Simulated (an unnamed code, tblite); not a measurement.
Two members of one family (Ru(ring)2), computed with the unnamed code in the gas phase; def2 core potentials for Ru, no spin–orbit coupling. The two geometries come from different levels. Binding counts from free atoms in the multiplicity of their measured ground term, without zero-point energy. Singlets are spin-restricted. Names give formal oxidation states. The structures are stationary points that may keep the symmetry of their start. Remarks come from the PBE and PBE0 runs and from stability tests at other levels; not every state was tested.

First: Ru(C5H4vinyl)2 (singlet, charge 0, PBE0-D4/def2-SVP geometry).

```xyz
29

Ru   -0.0195   -0.0087   -0.2029
C     1.6567    1.3645   -0.4123
C     3.0502    0.9544   -0.5658
C     3.9991    1.0262    0.3751
C     0.7304    1.5589   -1.4947
C    -0.5237    1.9679   -0.9496
C    -0.3893    2.0198    0.4722
C     0.9480    1.6450    0.8054
H     3.3095    0.5650   -1.5570
H     5.0189    0.6921    0.1733
H     3.7930    1.4225    1.3738
H     0.9636    1.4366   -2.5519
H    -1.4232    2.2028   -1.5166
H    -1.1722    2.2916    1.1787
H     1.3603    1.5842    1.8110
C    -1.6935   -1.3810    0.0304
C    -3.0944   -0.9751    0.1091
C    -3.8462   -0.9592    1.2167
C    -0.9879   -1.6762   -1.1870
C     0.3505   -2.0463   -0.8574
C     0.4889   -1.9727    0.5635
C    -0.7636   -1.5599    1.1106
H    -3.5409   -0.6699   -0.8441
H    -4.8895   -0.6361    1.1834
H    -3.4512   -1.2700    2.1883
H    -1.4188   -1.6440   -2.1875
H     1.1279   -2.3362   -1.5616
H     1.3952   -2.1877    1.1293
H    -0.9781   -1.4086    2.1676
```

| level | HOMO (eV) | LUMO (eV) | gap (eV) | binding per atom (eV) |
| --- | --- | --- | --- | --- |
| PBE-D4/def2-SVP | -4.70 | -1.38 | 3.32 | 5.18 |
| PBE0-D4/def2-SVP | -5.93 | -0.40 | 5.53 | 5.06 |

Metal–donor distances: 10 × C 2.16 to 2.18 Å. The relaxed triplet lies at 2.09 eV (r2SCAN-D4/def2-SVP) to 2.25 eV (PBE-D4/def2-SVP) from the singlet. Remarks: restricted SCF unstable in HF.

Second: Ru(C5H4COMe)2 (singlet, charge 0, PBE-D4/def2-SVP geometry).

Cartesian coordinates in Å:
```
Ru -0.014 0.010 0.007
C 1.239 1.573 -0.816
C 1.277 1.800 -2.288
C 0.243 2.752 -2.864
O 2.110 1.238 -2.990
C 2.076 0.612 -0.127
C 1.689 0.599 1.254
C 0.614 1.545 1.435
C 0.329 2.146 0.161
H 0.335 2.770 -3.965
H -0.781 2.441 -2.575
H 0.396 3.777 -2.466
H 2.861 0.017 -0.606
H 2.128 -0.033 2.036
H 0.112 1.776 2.383
H -0.421 2.924 -0.030
C -0.762 -1.938 0.576
C -0.146 -2.671 1.719
C -0.714 -2.392 3.100
O 0.776 -3.458 1.538
C -0.267 -2.003 -0.782
C -1.040 -1.096 -1.579
C -2.019 -0.462 -0.728
C -1.850 -0.975 0.605
H -0.123 -2.938 3.856
H -0.697 -1.305 3.320
H -1.774 -2.719 3.156
H 0.557 -2.646 -1.113
H -0.903 -0.907 -2.652
H -2.771 0.271 -1.045
H -2.457 -0.708 1.478
```

Q: What does the change do? Estimate second minus first.

A: 
| level | Δ HOMO (eV) | Δ LUMO (eV) | Δ gap (eV) | Δ binding per atom (eV) |
| --- | --- | --- | --- | --- |
| PBE-D4/def2-SVP | -0.42 | -0.83 | -0.40 | 0.04 |
| PBE0-D4/def2-SVP | -0.69 | -0.83 | -0.14 | 0.01 |

Metal–donor distances: 10 × C 2.16 to 2.19 Å. The relaxed triplet lies at 2.13 eV (BLYP-D4/def2-TZVP) to 2.53 eV (B2PLYP/def2-TZVP) from the singlet.

Run times: 47 timed runs behind this (inputs of 29 to 31 atoms), on 1 to 4 threads of AMD EPYC 7R13 or Arm Neoverse V2, plus one NVIDIA H100 GPU for 23 of the runs. For example: BLYP-D4/def2-TZVP single point in the unnamed code (4 runs, 31 atoms), 4.4 to 8.5 s each on one NVIDIA H100 GPU, with 2 threads; PBE0-D4/def2-TZVP single point in the unnamed code (4 runs, 31 atoms), 3.9 to 14 s each on one NVIDIA H100 GPU, with 2 threads; PBE0-D4/def2-SVP single point in the unnamed code (4 runs, 29 to 31 atoms), 4.8 s to 3.4 min each on 2 to 4 threads, plus one NVIDIA H100 GPU for one of the runs; PBE0-D4/def2-SVP relaxation in the unnamed code (29 atoms), 2.3 min on 4 threads. The times give a sense of scale, and aren't a controlled comparison. The hosts and some GPUs were shared, so the times are rough. The unnamed code was a development build.
